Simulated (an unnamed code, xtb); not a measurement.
# Two structures of C2AlO−

We compare X, a singlet given by its coordinates, with Y, a singlet given by its coordinates. Both are isolated ions in the gas phase, relaxed with r2SCAN-D4/def2-SVPD.

X (Å):

```xyz
4

C     0.0000    0.0000   -0.8011
C     0.0000    0.0000    0.4836
Al    0.0000    0.0000    2.3244
O     0.0000    0.0000   -2.0069
```

Close contacts (Å): C1–C2 1.28, C1–O4 1.21, C2–Al3 1.84.

Y (Å):

```xyz
4

C     0.0000    0.0000   -2.2733
C     0.0000    0.0000   -1.0060
Al    0.0000    0.0000    0.8207
O     0.0000    0.0000    2.4586
```

Close contacts (Å): C1–C2 1.27, C2–Al3 1.83, Al3–O4 1.64.

Runs give these differences E(Y) − E(X): GFN2-xTB −0.938 eV; HF/STO-3G +1.035 eV (at GFN2-xTB geometries); r2SCAN-D4/def2-SVPD//GFN2-xTB +1.244 eV.

**Question.** Estimate E(Y) − E(X) at the level CCSD(T)/def2-TZVPPD.

**Answer.** Calculated at CCSD(T)/def2-TZVPPD: E(Y) − E(X) = +0.708 eV, so structure X lies lower.

Level by level:

```json
{"level": "GFN2-xTB", "geometry": "GFN2-xTB", "E(Y) − E(X) (eV)": "−0.938", "departure from the last row (eV)": "−1.646", "job, with rough time for the two": "optimisation"}
{"level": "HF/STO-3G", "geometry": "GFN2-xTB", "E(Y) − E(X) (eV)": "+1.035", "departure from the last row (eV)": "+0.327", "job, with rough time for the two": "single point, 2.1 s"}
{"level": "r2SCAN-D4/def2-SVPD//GFN2-xTB", "geometry": "GFN2-xTB", "E(Y) − E(X) (eV)": "+1.244", "departure from the last row (eV)": "+0.536", "job, with rough time for the two": "single point, 10 s"}
{"level": "r2SCAN-D4/def2-SVPD", "geometry": "r2SCAN-D4/def2-SVPD", "E(Y) − E(X) (eV)": "+1.158", "departure from the last row (eV)": "+0.450", "job, with rough time for the two": "optimisation, 39 s"}
{"level": "HF/def2-TZVPPD", "geometry": "r2SCAN-D4/def2-SVPD", "E(Y) − E(X) (eV)": "+1.027", "departure from the last row (eV)": "+0.319", "job, with rough time for the two": "part of the CCSD(T) run"}
{"level": "MP2/def2-TZVPPD", "geometry": "r2SCAN-D4/def2-SVPD", "E(Y) − E(X) (eV)": "+0.589", "departure from the last row (eV)": "−0.119", "job, with rough time for the two": "part of the CCSD(T) run"}
{"level": "CCSD(T)/def2-TZVPPD", "geometry": "r2SCAN-D4/def2-SVPD", "E(Y) − E(X) (eV)": "+0.708", "departure from the last row (eV)": "", "job, with rough time for the two": "single point, 53 s"}
```

GFN2-xTB puts the two in the other order. The largest departure from CCSD(T)/def2-TZVPPD is that of GFN2-xTB, 1.646 eV.

With harmonic frequencies from r2SCAN-D4/def2-SVPD (ideal gas, rigid rotor, one conformer each, 298.15 K, 1 atm): the zero-point term adds −0.069 eV; ΔH is +0.656 and ΔG +0.629 eV.

The T1 diagnostic of structures X and Y is large, so the coupled-cluster value is less sure. The correlated steps freeze 8 core orbitals. Codes used: unnamed code, xtb 6.7.1; the last row on 2 threads of AMD EPYC (Zen 3) on a shared host.
